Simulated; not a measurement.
Reactions of CH$_{5}$ClGe (`[CH3][GeH2][Cl]`).

Computed with an electronic-structure code on PBE0-D4/def2-TZVP structures; ΔE is electronic, products minus reactants. CCSD(T)/CBS is the MP2 limit (def2-TZVPP, def2-QZVPP) plus CCSD(T) − MP2 in def2-TZVPP, frozen cores. This one scheme is used for every species, atoms too. DFT in def2-TZVPP. No spin–orbit coupling; open shells (•) take unrestricted orbitals. For Ge, Se outer-core shells are correlated without core-valence functions, so the limit isn't a true one: a few kJ/mol of doubt a bond, and 10 to 20 or more in all where bonds break to atoms. Scalar relativity is left out up to krypton. Each species was taken in one conformer, which may not be the lowest.

```tsv
reaction	CCSD(T)/CBS(def2) (kJ/mol)
`[CH3][GeH2][Cl]` + `CN[SiH2]Cl` → `C[N]([SiH2]Cl)[GeH2][Cl]` + CH₄	-33
`[CH3][GeH2][Cl]` + H₂Se → `[Cl][GeH2][SeH]` + CH₄	-63
`[CH3][GeH2][Cl]` + H–F → `[CH3][GeH2][F]` + HCl	19
`[CH3][GeH2][Cl]` + `Cl[SiH]1CN1` → `C[Si]1(Cl)CN1` + `[Cl][GeH3]`	-10
`[CH3][GeH2][Cl]` → `[CH3][GeH][Cl]`• + H•	380
`[CH3][GeH2][Cl]` → `[CH3]`• + `[Cl][GeH2]`•	?
`[CH3][GeH2][Cl]` + CH₃NH₂ → `C[NH][GeH2][Cl]` + CH₄	?
`[CH3][GeH2][Cl]` → CH₄ + `[Cl][GeH]`	104
`[CH3][GeH2][Cl]` + H₂Se → `[CH3][GeH2][SeH]` + HCl	?
`[CH3][GeH2][Cl]` → `[CH3][Ge][Cl]` + H₂	123
```

Question: Fill in the missing values. (Best estimate.)

Answer: the program gave: `[CH3][GeH2][Cl]` → `[CH3]`• + `[Cl][GeH2]`•: +364.7 kJ/mol; `[CH3][GeH2][Cl]` + CH₃NH₂ → `C[NH][GeH2][Cl]` + CH₄: -30.1 kJ/mol; `[CH3][GeH2][Cl]` + H₂Se → `[CH3][GeH2][SeH]` + HCl: +16.1 kJ/mol.

Largest T1 diagnostic: 0.013, for `[Cl][GeH]`.

Wall-clock times of runs on species here (2 to 13 atoms): PBE0-D4/def2-TZVPP single point (21 runs), 0.05 to 3.8 s each on 2 to 4 threads, plus one NVIDIA H100 GPU for one of the runs; PBE0-D4/def2-TZVP vibrational analysis (20 runs), 0.15 s to 2.8 min each on 2 to 4 threads. They ran on various AMD EPYC, Arm Neoverse and Intel Xeon processors (where recorded). Some hosts and some GPUs were shared with other jobs. The program was a development build.
